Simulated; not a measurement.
Reactions of ClFH₃InOSi (`[F][In]([Cl])[O][SiH3]`).

Calculated with an electronic-structure code (gas phase, PBE0-D4/def2-TZVP geometries, no zero-point term in ΔE). CCSD(T)/CBS adds triple-zeta CCSD(T) − MP2 to the extrapolated MP2 energy (def2 sets, frozen cores). This one scheme is used for every species, atoms too. Functionals use def2-TZVPP. No spin–orbit coupling; open shells (•) take unrestricted orbitals. Spin–orbit coupling would lower the free atoms: a little for Cl, F. def2 core potentials past Kr. For In outer-core shells are correlated without core-valence functions, so the limit isn't a true one: a few kJ/mol of doubt a bond, and 10 to 20 or more in all where bonds break to atoms. One conformer a species, not always the lowest.

| reaction | CCSD(T)/CBS(def2) (eV) |
| --- | --- |
| `[F][In]([Cl])[O][SiH3]` → Cl• + `[F][In][O][SiH3]`• | ? |
| `[F][In]([Cl])[O][SiH3]` + H₂O → `[OH][In]([Cl])[O][SiH3]` + H–F | 0.22 |
| `[F][In]([Cl])[O][SiH3]` → F• + `[SiH3][O][In][Cl]`• | 4.74 |
| `[F][In]([Cl])[O][SiH3]` + `O[SiH3]` → `[F][In]([O][SiH3])[O][SiH3]` + HCl | 0.70 |
| `[F][In]([Cl])[O][SiH3]` + H₂S → `[F][In]([SH])[O][SiH3]` + HCl | 0.12 |
| `[F][In]([Cl])[O][SiH3]` + `CC(C)(C)O` → `CC(C)(C)[O][In]([F])[Cl]` + `O[SiH3]` | ? |

Problem. Fill in the missing values. (An estimate is asked.)

Solution. The program gave: `[F][In]([Cl])[O][SiH3]` → Cl• + `[F][In][O][SiH3]`•: +3.91 eV; `[F][In]([Cl])[O][SiH3]` + `CC(C)(C)O` → `CC(C)(C)[O][In]([F])[Cl]` + `O[SiH3]`: +0.06 eV.

Largest T1 diagnostic: 0.019, for `[F][In][O][SiH3]`•.

Wall times of runs on species here (2 to 17 atoms): PBE0-D4/def2-TZVPP single point (13 runs), 0.15 to 6.5 s each on 2 to 4 threads, plus one NVIDIA H100 GPU for 2 of the runs; PBE0-D4/def2-TZVP vibrational analysis (10 runs), 0.8 s to 4.5 min each on 2 to 4 threads. They ran on various AMD EPYC, Arm Neoverse and Intel Xeon processors (where recorded). Some hosts and some GPUs were shared with other jobs. The program was a development build.
